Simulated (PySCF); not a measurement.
Isomers of CH7NSi2. Gas-phase values, no solvent. One relaxed conformer stands for each flexible species; it need not be the lowest. Strings in code marks are SMILES.

Computed with PySCF 2.14.0 with PBE-D3(BJ)/def2-TZVP. All candidates: neutral, multiplicity 1. Excitations are Tamm–Dancoff values on a coarser integration grid. The basis has no diffuse functions, so Rydberg states are missing or too high.

```yaml
HOMO: -5.43 eV
S1 excitation (TDA): 3.16 eV
HOMO–LUMO gap: 2.88 eV
```

**Question.** Name which member has these values.
(A) `[H]/N=C\[SiH2][SiH3]` (N–C–Si–Si torsion 111°)
(B) `C=N[SiH2][SiH3]` (C–N–Si–Si torsion 114°)
(C) `C/[SiH]=[SiH]\N`
(D) `[SiH3]/C=N\[SiH3]`

**Answer.** D, `[SiH3]/C=N\[SiH3]`. The others give `C/[SiH]=[SiH]\N`: -4.53 eV, 3.55 eV, 2.31 eV; `C=N[SiH2][SiH3]` (C–N–Si–Si torsion 114°): -5.89 eV, 3.93 eV, 3.68 eV; `[H]/N=C\[SiH2][SiH3]` (N–C–Si–Si torsion 111°): -5.93 eV, 4.12 eV, 3.66 eV
